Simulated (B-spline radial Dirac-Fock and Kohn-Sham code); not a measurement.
**Widths and yields of inner-shell holes in Ac²⁺**

System: the Ac²⁺ ion in the configuration [Rn] 7s1.

The run's input, task.json:

```json
{"items": [{
  "Z": 89,
  "q": 2,
  "cfg": [[1, 0, 2], [2, 0, 2], [2, 1, 6], [3, 0, 2], [3, 1, 6], [3, 2, 10], [4, 0, 2], [4, 1, 6], [4, 2, 10], [4, 3, 14], [5, 0, 2], [5, 1, 6], [5, 2, 10], [6, 0, 2], [6, 1, 6], [7, 0, 1]],
  "A": 227,
  "rrms": 5.6697,
  "do": ["binding", "quiet", "decay"],
  "holes": ["K", "L1", "L2", "L3", "M1", "M2", "M3", "M4", "M5", "N1", "N2", "N3", "N4", "N5", "N6", "N7"]
}]}
```

Run with: `python xray_run.py task.json out`

The computed values come from a radial B-spline solver: one-electron (LDA, Dirac) transition rates at Dirac-Fock energies.

Partial widths are in eV. Coster-Kronig decay leaves a hole in the same principal shell; its rates are the weakest part of the model, often 1.5 to 2.5 times too large and more for N holes. Holes without an open Auger channel, or with an unreliable SCF state, are not listed.

```csv
hole,radiative,Auger,Coster-Kronig,total,fluorescence yield,lifetime (fs)
K (1s),79.5,1.95,0,81.4,0.976,0.00808
L1 (2s),2.07,2.19,11.3,15.5,0.133,0.0423
L2 (2p1/2),3.58,3.08,0.834,7.50,0.478,0.0878
L3 (2p3/2),3.06,4.42,0,7.48,0.409,0.0880
M1 (3s),0.0938,1.55,17.6,19.2,0.00488,0.0342
M2 (3p1/2),0.103,1.66,12.5,14.3,0.00720,0.0461
M3 (3p3/2),0.113,2.25,7.89,10.2,0.0111,0.0642
M4 (3d3/2),0.143,3.04,0.206,3.39,0.0421,0.194
M5 (3d5/2),0.133,3.24,0,3.37,0.0394,0.195
N1 (4s),0.00497,0.373,13.7,14.1,0.000354,0.0468
N2 (4p1/2),0.00644,0.403,12.9,13.4,0.000482,0.0493
N3 (4p3/2),0.00454,0.452,8.81,9.26,0.000491,0.0711
N4 (4d3/2),0.00333,0.558,5.30,5.86,0.000568,0.112
N5 (4d5/2),0.00262,0.639,5.73,6.37,0.000411,0.103
N6 (4f5/2),8.14e-05,0.111,0,0.111,0.000733,5.93
N7 (4f7/2),7.45e-05,0.117,0,0.117,0.000638,5.64
```
